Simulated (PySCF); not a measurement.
## Rn⁺: ionisation energy

Rn⁺ [Xe] 4f14 5d10 6s2 6p5 (2P) → Rn²⁺ [Xe] 4f14 5d10 6s2 6p4 (3P), as a difference of total energies. Calculation: PySCF 2.14, in aug-cc-pVQZ-DK3 (10s9p7d4f2g, 118 functions); scalar relativity by spin-free X2C-1e. Correlated levels: valence: [Xe] 4f14 5d10 frozen. The calculations carry no spin-orbit coupling.

**Question.** Order these methods by the ionisation energy they give, lowest first.
A. CCSD (valence)
B. SCS-MP2 (valence)
C. CCSD(T) (valence)
D. MP2 (valence)

**Answer.** D (19.644 eV), B (19.669 eV), A (19.697 eV), C (19.735 eV).

Spin-orbit coupling is strong in these open shells (close to jj coupling). The scalar numbers leave it out and a first-order estimate fails, so it can dominate the gap to the real levels.

Errors of the correlated levels include the incompleteness of this basis and the frozen core.

For comparison: 18.99 ± 0.06 eV (theoretical estimate listed by NIST; NIST Atomic Spectra Database, ionization energies).
